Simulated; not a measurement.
C₂H₆ClGa⁻, that is GaMe2Cl with one electron more. The state is a doublet with charge -1. Geometry PBE-D4/def2-SVP, that of the neutral singlet; atoms count from 1.

```xyz
10

Ga    0.3012    0.2758   -0.3482
C     1.3212   -0.8739    0.8842
H     1.1179   -1.9399    0.6516
H     1.0082   -0.6941    1.9328
H     2.4069   -0.6874    0.7871
C    -1.6377    0.5780   -0.5222
H    -1.9953    1.1765    0.3418
H    -2.1881   -0.3845   -0.5152
H    -1.8662    1.1288   -1.4537
Cl    1.5319    1.4207   -1.7582
```

The highest occupied level of the charge -1 doublet lies above zero (up to 1.68 eV). By energy differences it is unbound by 0.50 eV (vertical, to the charge 0 singlet, at PBE0-D4/def2-TZVPD) and held by the finite basis.

(1) Estimate the Mulliken populations from the PBE0/def2-TZVPD orbitals of the program.

(2) Where does the spin sit?

(3) And the Mayer bond orders between bonded heavy atoms (over 0.3)?

## Answers

(1) 
```json
{"atom": "Ga1", "charge (e)": "-0.73", "spin (α − β)": "1.22"}
{"atom": "C2", "charge (e)": "-0.70", "spin (α − β)": "0.07"}
{"atom": "H3", "charge (e)": "0.21", "spin (α − β)": "-0.03"}
{"atom": "H4", "charge (e)": "0.23", "spin (α − β)": "0.00"}
{"atom": "H5", "charge (e)": "0.17", "spin (α − β)": "0.03"}
{"atom": "C6", "charge (e)": "-0.69", "spin (α − β)": "0.04"}
{"atom": "H7", "charge (e)": "0.25", "spin (α − β)": "-0.03"}
{"atom": "H8", "charge (e)": "0.14", "spin (α − β)": "0.07"}
{"atom": "H9", "charge (e)": "0.23", "spin (α − β)": "-0.04"}
{"atom": "Cl10", "charge (e)": "-0.10", "spin (α − β)": "-0.33"}
```
Mulliken values and Mayer orders depend strongly on the basis. With diffuse functions, as here, like atoms can get unlike values, and bond orders can come out too low or too high.

(2) Summed by element: Ga 1.22, C 0.11, H 0.01, Cl -0.33, of 1 unpaired in all. Largest on single atoms: Ga1 1.22, Cl10 -0.33, H8 0.07.

(3) Ga1–C2 1.30 (1.97 Å); Ga1–C6 1.21 (1.97 Å).
